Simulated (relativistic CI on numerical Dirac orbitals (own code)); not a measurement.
## Cn LXXXV: computed level list

Computed by Dirac-Coulomb-Breit CI, orbitals from a KLI potential per configuration, model QED, unscaled Slater integrals (own radial code, finite nucleus).

CI space (outside the closed core [Ne]): 3s²3p⁶3d¹⁰, 3s²3p⁶3d⁹4s, 3s²3p⁶3d⁹4p, 3s²3p⁶3d⁹4d, 3s²3p⁵3d¹⁰4s, 3s²3p⁶3d⁹4f, 3s²3p⁶3d⁸4s², 3s²3p⁶3d⁸4s4p, 3s²3p⁵3d¹⁰4p, 3s²3p⁶3d⁸4s4d, 3s²3p⁶3d⁹5s, 3s²3p⁶3d⁸4p², 3s²3p⁵3d⁹4s², 3s²3p⁵3d¹⁰4d, 3s²3p⁶3d⁹5p, 3s²3p⁵3d¹⁰4f, 3s²3p⁶3d⁸4p4d, 3s²3p⁵3d⁹4s4p, 3s²3p⁶3d⁹5d, 3s3p⁶3d¹⁰4s, 3s²3p⁶3d⁹5f, 3s²3p⁶3d⁹5g, 3s²3p⁶3d⁸4d², 3s²3p⁵3d⁹4s4d, 3s²3p⁵3d⁹4p², 3s²3p⁴3d¹⁰4s², 3s3p⁶3d¹⁰4p, 3s²3p⁶3d⁹6s, 3s3p⁶3d⁹4s², 3s²3p⁵3d¹⁰5s, 3s²3p⁶3d⁹6p, 3s²3p⁵3d⁹4p4d, 3s²3p⁶3d⁹6d, 3s²3p⁴3d¹⁰4s4p, 3s²3p⁵3d¹⁰5p, 3s3p⁶3d¹⁰4d. Levels of other configurations are missing.

```csv
No.,Configuration,Term,J,E (Ry),%,Next component (%),Landé g
41,3s²3p⁶3d⁹4f,³H°,6,435.968,100,,1.147
42,3s²3p⁶3d⁹4f,¹D°,2,436.225,53,30 ³P°,1.111
43,3s²3p⁶3d⁹4f,³F°,4,436.834,65,32 ¹G°,1.141
44,3s²3p⁶3d⁹4f,³G°,5,437.031,83,16 ¹H°,1.147
45,3s²3p⁶3d⁹4f,³D°,3,437.135,46,46 ¹F°,1.124
46,3s²3p⁶3d⁹4d,¹S,0,437.715,59,40 ³P,
47,3s²3p⁶3d⁹4f,¹P°,1,439.886,49,30 ³D°,0.963
48,3s²3p⁶3d⁹4d,³P,1,446.246,51,30 ³S,1.477
49,3s²3p⁶3d⁹4d,³G,4,446.562,50,40 ¹G,1.030
50,3s²3p⁶3d⁹4d,³D,2,446.860,50,25 ³P,1.147
51,3s²3p⁶3d⁹4d,³F,3,447.087,50,25 ¹F,1.065
52,3s²3p⁵3d¹⁰4p,³D,3,463.143,100,,1.310
53,3s²3p⁵3d¹⁰4p,¹P,1,463.182,55,37 ³S,1.308
54,3s²3p⁵3d¹⁰4p,³P,2,463.848,67,33 ¹D,1.310
55,3s²3p⁵3d¹⁰4p,¹S,0,466.691,64,34 ³P,
56,3s²3p⁶3d⁹4f,³H°,4,466.810,84,14 ¹G°,0.813
57,3s²3p⁶3d⁹4f,³F°,2,467.200,53,36 ¹D°,0.849
58,3s²3p⁶3d⁹4f,³G°,3,467.860,69,25 ¹F°,0.818
59,3s²3p⁶3d⁹4f,¹P°,1,469.796,51,34 ³D°,0.908
60,3s²3p⁶3d⁹4f,³P°,2,470.959,51,37 ³D°,1.290
61,3s²3p⁶3d⁹4f,³H°,5,471.317,47,40 ¹H°,1.022
62,3s²3p⁶3d⁹4f,³F°,3,471.787,42,37 ³D°,1.130
63,3s²3p⁶3d⁹4f,³G°,4,471.949,46,27 ¹G°,1.059
64,3s²3p⁵3d¹⁰4d,³P°,0,483.244,100,,
65,3s²3p⁵3d¹⁰4d,³P°,1,483.790,56,38 ³D°,1.065
66,3s²3p⁵3d¹⁰4d,³F°,3,483.807,53,40 ¹F°,1.042
67,3s²3p⁵3d¹⁰4d,³D°,2,484.278,54,19 ¹D°,1.046
68,3s²3p⁵3d¹⁰4d,³F°,4,496.817,100,,1.229
69,3s²3p⁵3d¹⁰4d,¹P°,1,497.110,61,27 ³P°,1.079
70,3s²3p⁵3d¹⁰4d,¹D°,2,497.131,47,42 ³P°,1.192
71,3s²3p⁵3d¹⁰4d,³D°,3,497.529,71,26 ¹F°,1.220
72,3s²3p⁵3d¹⁰4f,³D,1,516.539,100,,0.499
73,3s²3p⁵3d¹⁰4f,³G,4,517.248,54,42 ¹G,1.016
74,3s²3p⁵3d¹⁰4f,³D,2,517.464,53,44 ³F,0.927
75,3s²3p⁵3d¹⁰4f,³F,3,517.858,51,23 ³G,0.981
76,3s²3p⁵3d¹⁰4f,³G,5,521.204,100,,1.181
77,3s²3p⁵3d¹⁰4f,¹F,3,521.793,45,40 ³D,1.125
78,3s²3p⁵3d¹⁰4f,³F,4,522.330,71,24 ¹G,1.163
79,3s²3p⁵3d¹⁰4f,¹D,2,522.668,63,25 ³D,0.998
80,3s²3p⁶3d⁹5s,³D,3,534.223,100,,1.307
81,3s²3p⁶3d⁹5s,¹D,2,534.331,60,40 ³D,1.035
82,3s²3p⁶3d⁹5p,³P°,2,541.581,49,35 ³D°,1.260
83,3s²3p⁶3d⁹5p,³F°,3,541.610,45,33 ¹F°,1.084
84,3s²3p⁶3d⁹5s,³D,1,569.198,100,,0.463
85,3s²3p⁶3d⁹5s,³D,2,569.262,60,40 ¹D,1.072
86,3s²3p⁶3d⁹5p,³D°,1,576.331,32,31 ³P°,1.076
87,3s²3p⁶3d⁹5p,³F°,2,576.464,70,21 ³P°,0.862
88,3s²3p⁶3d⁹5p,³F°,4,576.490,100,,1.229
89,3s²3p⁵3d¹⁰4s,³P°,0,576.609,100,,
90,3s²3p⁶3d⁹5p,¹D°,2,576.674,67,22 ³P°,1.058
91,3s²3p⁶3d⁹5p,¹P°,1,576.735,91,5 ³D°,0.952
92,3s²3p⁶3d⁹5p,³D°,3,576.796,71,27 ¹F°,1.216
93,3s²3p⁵3d¹⁰4s,³P°,1,577.143,42,23 3s²3p⁶3d⁹5p ³D°,1.129
94,3s²3p⁶3d⁸4s²,³F,4,583.200,82,18 ¹G,1.176
95,3s²3p⁶3d⁸4s²,¹D,2,584.415,48,44 ³P,1.167
96,3s²3p⁶3d⁹5d,³P,1,586.292,49,34 ³S,1.482
97,3s²3p⁶3d⁹5d,³G,4,586.466,50,40 ¹G,1.027
98,3s²3p⁶3d⁹5d,³D,2,586.600,50,26 ³P,1.147
99,3s²3p⁶3d⁹5d,³F,3,586.723,50,23 ¹F,1.062
100,3s²3p⁶3d⁸4s²,¹S,0,587.177,57,42 ³P,
101,3s²3p⁵3d¹⁰4p,³D,1,591.488,73,22 ¹P,0.635
102,3s²3p⁵3d¹⁰4p,³P,0,592.576,40,23 3s²3p⁶3d⁹5d ¹S,
103,3s²3p⁶3d⁹5d,¹P,1,592.860,56,26 ³S,1.158
104,3s²3p⁶3d⁹5d,³G,5,592.923,100,,1.181
105,3s²3p⁶3d⁹5d,³D,3,593.193,61,36 ¹F,1.179
106,3s²3p⁶3d⁹5d,¹D,2,593.255,49,44 ³P,1.175
107,3s²3p⁶3d⁹5d,³F,4,593.291,80,20 ¹G,1.182
108,3s²3p⁶3d⁹5d,¹S,0,596.162,31,29 ³P,
109,3d⁸(3F)4s<4F>4p,⁵D°,4,596.211,30,20 ⁵F°,1.244
110,3d⁸(3F)4s<4F>4p,³G°,5,597.280,45,21 ⁵G°,1.205
```

Energies count from the lowest computed level; ° marks odd parity. Percentages are summed over parent terms; the parents shown are those of the largest component, closed shells are left out there, and <> holds an intermediate term.

The mean weight of the leading LS term, summed over parents, in these 70 levels is 63 %, and that of the leading jj configuration (from the same eigenvectors) 96 %, so jj coupling describes them better and the LS labels are nominal.

At this charge energies of transitions that change n are usually good to better than 1 %, and those within a shell (Δn = 0) to a few per cent.

LS names give the leading component of a level, which can be under half, so a name can repeat, a term be missing and a line seem to break the LS rules.

Run time: the run behind this took 4.4 s of wall time on one thread (processor not recorded).
